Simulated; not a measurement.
`[CH3][GaH][Se]C` and `C[Se][GaH][F]` differ in one atom or group.

PBE0-D4/def2-TZVP geometries, multiplicity 1. Each molecule was computed in one conformer, which needn't be the lowest.

Scalar relativity is left out up to krypton.

```tsv
property	`[CH3][GaH][Se]C`
size of the dipole moment (B3LYP/def2-TZVPP) / D	2.02
HOMO energy (PBE0/def2-TZVPP) / eV	-6.64
HOMO energy (ωB97M-V/def2-TZVPP) / eV	-8.76
LUMO energy (PBE0/def2-TZVPP) / eV	-1.05
LUMO energy (ωB97M-V/def2-TZVPP) / eV	0.61
size of the dipole moment (PBE/def2-TZVPP) / D	2.01
```

Question: What does the change do to each property? (An estimate is asked.)

Answer: Computed: 
```
                                        property  `C[Se][GaH][F]`  shift
size of the dipole moment (B3LYP/def2-TZVPP) / D             1.05  -0.97
              HOMO energy (PBE0/def2-TZVPP) / eV            -7.11  -0.47
           HOMO energy (ωB97M-V/def2-TZVPP) / eV            -9.22  -0.46
              LUMO energy (PBE0/def2-TZVPP) / eV            -1.14  -0.09
           LUMO energy (ωB97M-V/def2-TZVPP) / eV             0.54  -0.07
  size of the dipole moment (PBE/def2-TZVPP) / D             1.02  -0.99
```

With PBE0 the HOMO falls by 0.47 eV and the LUMO falls by 0.09 eV, so the gap widens by about 0.38 eV. PBE moves the HOMO by -0.43 eV and ωB97M-V by -0.46 eV. The zero-point energy changes by -87.4 kJ/mol with -9 modes. Dipoles are sizes alone; their direction can turn.

B3LYP here is the variant with VWN-RPA as its local correlation; programs differ in this.

Spin–orbit coupling is left out; it splits and shifts lone-pair levels of the heavy atoms by tenths of an eV.

Positive LUMOs are unbound, so they and the gaps depend on the basis.

Wall times of runs on species here (8 to 11 atoms): PBE0-D4/def2-TZVPP single point (2 runs), 3.6 to 4.3 s each; B97M-V/def2-TZVPP single point (2 runs), 9.5 to 14 s each; wB97M-V/def2-TZVPP single point (2 runs), 13 to 16 s each; PBE0-D4/def2-TZVP relaxation (2 runs), 27 s to 2 min each; PBE0-D4/def2-TZVP vibrational analysis (2 runs), 2.2 to 3.6 min each. They ran on 4 threads of Arm Neoverse V2 (where recorded). Some hosts were shared, so the times are rough. The program was a development build.
